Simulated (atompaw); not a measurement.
## Scattering properties, PAW (atompaw) potential for copper

| Property | Result |
| --- | --- |
| Element | Cu |
| Generator | atompaw 4.2.0.5 |
| Type | PAW |
| Functional | PBE |
| Relativity | scalar-relativistic |
| Frozen core | [Ne] |
| Valence charge | 19 |
| Reference configuration | 3s2 3p6 3d9 4s2 4p0 |
| Partial waves | 3s (bound): rc 1.00 bohr; 4s (bound): rc 1.70 bohr; 3p (bound): rc 1.10 bohr; 4p (bound, empty): rc 1.70 bohr; 3d (bound): rc 1.70 bohr; 3d channel at -0.2 Ry: rc 1.70 bohr |
| Local potential | bessel scheme, radius 1.40 bohr |
| Core correction | smooth core density matched at 1.10 bohr |
| Augmentation charge | gaussian compensation charge, radius 1.40 bohr; PAW radius 1.70 bohr; waves and projectors: custom rrkj vanderbiltortho |

The phase is arctan(r·u′/u) with u = r·R(r), unwrapped; energies in Ry, scanned from -11 to 5 Ry. A pole is an energy at which the radial function vanishes at the test radius. The pseudo phase is shifted by a multiple of π to meet the all-electron one at the reference energy, and phase errors are pseudo minus all-electron; the curves can meet again beyond the range given. Levels narrower than the energy grid can be missing from the lists of poles.

| channel | radius (bohr) | reference energy (Ry) | poles, all-electron | poles, pseudo | unbroken range about the reference energy with phases within 0.05 rad | phase error 1 Ry above the reference energy (rad) |
| --- | --- | --- | --- | --- | --- | --- |
| s | 1.71 | -0.43 | -8.72 | -8.72 | the whole range | -0.007 |
| p | 1.71 | -0.09 | -5.50 | -5.50 | the whole range | -0.001 |
| d | 1.71 | -0.70 | -0.17 | -0.17 | below 3.7 | +0.000 |

Phases in the p channel:

| E (Ry) | all-electron | pseudo |
| --- | --- | --- |
| -11.00 | 1.381 | 1.380 |
| -10.76 | 1.378 | 1.377 |
| -10.52 | 1.375 | 1.374 |
| -10.28 | 1.372 | 1.371 |
| -10.04 | 1.369 | 1.368 |
| -9.80 | 1.366 | 1.365 |
| -9.56 | 1.362 | 1.361 |
| -9.32 | 1.358 | 1.357 |
| -9.08 | 1.354 | 1.353 |
| -8.84 | 1.349 | 1.348 |
| -8.60 | 1.344 | 1.343 |
| -8.36 | 1.339 | 1.338 |
| -8.12 | 1.333 | 1.331 |
| -7.88 | 1.325 | 1.324 |
| -7.64 | 1.317 | 1.316 |
| -7.40 | 1.307 | 1.306 |
| -7.16 | 1.294 | 1.292 |
| -6.92 | 1.276 | 1.275 |
| -6.68 | 1.251 | 1.250 |
| -6.44 | 1.209 | 1.208 |
| -6.20 | 1.119 | 1.117 |
| -5.96 | 0.759 | 0.756 |
| -5.72 | -1.178 | -1.178 |
| -5.48 | -1.585 | -1.585 |
| -5.24 | -1.681 | -1.682 |
| -5.00 | -1.726 | -1.727 |
| -4.76 | -1.754 | -1.755 |
| -4.52 | -1.774 | -1.775 |
| -4.28 | -1.791 | -1.792 |
| -4.04 | -1.805 | -1.806 |
| -3.80 | -1.818 | -1.819 |
| -3.56 | -1.831 | -1.831 |
| -3.32 | -1.843 | -1.844 |
| -3.08 | -1.855 | -1.856 |
| -2.84 | -1.868 | -1.869 |
| -2.60 | -1.882 | -1.883 |
| -2.36 | -1.896 | -1.897 |
| -2.12 | -1.912 | -1.912 |
| -1.88 | -1.929 | -1.929 |
| -1.64 | -1.947 | -1.947 |
| -1.40 | -1.967 | -1.968 |
| -1.16 | -1.990 | -1.990 |
| -0.92 | -2.016 | -2.016 |
| -0.68 | -2.046 | -2.046 |
| -0.44 | -2.079 | -2.079 |
| -0.20 | -2.119 | -2.119 |
| 0.04 | -2.166 | -2.166 |
| 0.28 | -2.223 | -2.223 |
| 0.52 | -2.291 | -2.291 |
| 0.76 | -2.375 | -2.376 |
| 1.00 | -2.479 | -2.481 |
| 1.24 | -2.609 | -2.612 |
| 1.48 | -2.769 | -2.775 |
| 1.72 | -2.961 | -2.971 |
| 1.96 | -3.178 | -3.191 |
| 2.20 | -3.401 | -3.418 |
| 2.44 | -3.611 | -3.631 |
| 2.68 | -3.794 | -3.814 |
| 2.92 | -3.946 | -3.965 |
| 3.16 | -4.067 | -4.086 |
| 3.40 | -4.165 | -4.183 |
| 3.64 | -4.244 | -4.261 |
| 3.88 | -4.309 | -4.325 |
| 4.12 | -4.362 | -4.378 |
| 4.36 | -4.407 | -4.422 |
| 4.60 | -4.445 | -4.460 |
| 4.84 | -4.478 | -4.492 |

The atompaw run behind this needed 8.7 s of wall time on one thread (processor not recorded).
